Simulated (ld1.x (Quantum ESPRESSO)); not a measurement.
## Pseudopotential generation for zinc (Zn): ultrasoft, PBE, scalar-relativistic.

zinc, ultrasoft, made with ld1.x (Quantum ESPRESSO) 7.5 (PBE, scalar-relativistic). Core [Ar], reference 3d10 4s2 4p0. Waves: 4s (bound): rcut 1.50, rcutus 2.00 bohr; 4s channel at 1.9 Ry: rcut 1.50, rcutus 2.00 bohr; 4p (bound, empty): rcut 1.60, rcutus 2.00 bohr; 4p channel at 0.65 Ry: rcut 1.60, rcutus 2.00 bohr; 3d (bound): rcut 1.15, rcutus 1.40 bohr; 3d channel at 0.9 Ry: rcut 1.15, rcutus 1.40 bohr. Local part: all-electron potential smoothed inside 1.30 bohr (lloc = -2). Core correction: Bessel-smoothed model core inside 1.40 bohr. Augmentation charge: PSQ, radius 1.10 bohr.

All-electron outer shells of the reference configuration (PBE, scalar-relativistic, ld1.x):

| shell | level (eV) | outermost node (bohr) | outermost maximum (bohr) |
| --- | --- | --- | --- |
| 3s | -129.23 | 0.28 | 0.59 |
| 3p | -83.40 | 0.25 | 0.59 |
| 3d | -10.14 | – | 0.57 |
| 4s | -5.98 | 0.85 | 2.09 |
| 4p | -1.12 | 0.92 | 3.08 |

**Question.** Estimate the cutoffs (Ry, on a coarse ladder) from which the occupation-weighted sum of valence levels, in a spherical-Bessel basis at the reference potential, stays within 10 and 1 mRy of its value at 400 Ry.

**Answer.** 55 Ry and 90 Ry.

**Question.** Does the potential have ghost states?

**Answer.** No extra level below or beside the all-electron valence levels (s, p, d, f tested).

**Question.** Is the overlap operator S = 1 + Σ q|β⟩⟨β| positive definite (Bessel basis up to 400 Ry)?

**Answer.** Yes: its lowest eigenvalue is 0.41 (s channel).

**Question.** Which valence shell sets the plane-wave cutoff?

**Answer.** 3d: its level needs 55 Ry to come within 1 mRy, against 8 Ry for 4s.

**Question.** Tests: 3d10 4s1 4p0; 3d10 4s0 4p0; 3d9 4s0 4p0; 3d10 4s0 4p1; 3d10 4s0 4p2; 3d10 4s1 4p1; 3d10 4s1.5 4p0. Which has the largest error in its energy relative to the reference configuration, and how large is it?

**Answer.** 3d9 4s0 4p0, with -127 meV (all-electron minus pseudo) on +68.86 eV.

Timing: the calculation behind this took 2.3 s of wall time on one thread (processor not recorded).
